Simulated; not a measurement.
Reactions of `C[CH](C)[Ge][Cl]`.

Gas-phase electronic energies from the program, PBE0-D4/def2-TZVP geometries. CCSD(T)/CBS is the MP2 limit (def2-TZVPP, def2-QZVPP) plus CCSD(T) − MP2 in def2-TZVPP, frozen cores. This one scheme is used for every species. Triplets are unrestricted, without spin–orbit coupling. Elements past krypton have def2 core potentials. For Br, Ge, Sn outer-core shells are correlated without core-valence functions, which leaves a few kJ/mol of doubt a bond. Scalar relativity is left out up to krypton. Each species was taken in one conformer, which may not be the lowest.

Question: Order these by ΔE at CCSD(T)/CBS, lowest first. (An estimate is asked.)
A. `C[CH](C)[Ge][Cl]` + HBr → `[Cl][Ge][Br]` + propane
B. `C[CH](C)[Ge][Cl]` + `CCCC(=O)CC` → `CCCCC(=O)CC` + `C[CH2][Ge][Cl]`
C. `C[CH](C)[Ge][Cl]` + `[CH3][SnH]([NH2])[OH]` → `C[O][SnH]([CH3])[NH2]` + `C[CH2][Ge][Cl]`
D. `C[CH](C)[Ge][Cl]` + H₂ → `C[CH](C)[GeH]` + HCl
E. `C[CH](C)[Ge][Cl]` + H–F → `C[CH](C)[Ge][F]` + HCl
F. `C[CH](C)[Ge][Cl]` → `[Cl][GeH]` + propene
G. `C[CH](C)[Ge][Cl]` + H₂ → `C[CH2][Ge][Cl]` + CH₄
H. `C[CH](C)[Ge][Cl]` → `C[CH2][Ge][Cl]` + `[CH2]` (triplet)

Answer: A (-35.5 kcal/mol), G (-15.9 kcal/mol), B (+0.8 kcal/mol), E (+5.1 kcal/mol), C (+14.5 kcal/mol), D (+28.8 kcal/mol), F (+32.6 kcal/mol), H (+104.4 kcal/mol).

Largest T1 diagnostic: 0.013, for `[Cl][GeH]`.

Wall times of runs on species here (2 to 22 atoms): PBE0-D4/def2-TZVPP single point (18 runs), 0.05 to 3.9 s each on 2 to 4 threads, plus one NVIDIA H100 GPU for 3 of the runs; PBE0-D4/def2-TZVP vibrational analysis (14 runs), 0.15 s to 3.5 min each on 2 to 4 threads. They ran on various AMD EPYC, Arm Neoverse and Intel Xeon processors (where recorded). Some hosts and some GPUs were shared, so the times are rough. The program was a development build.
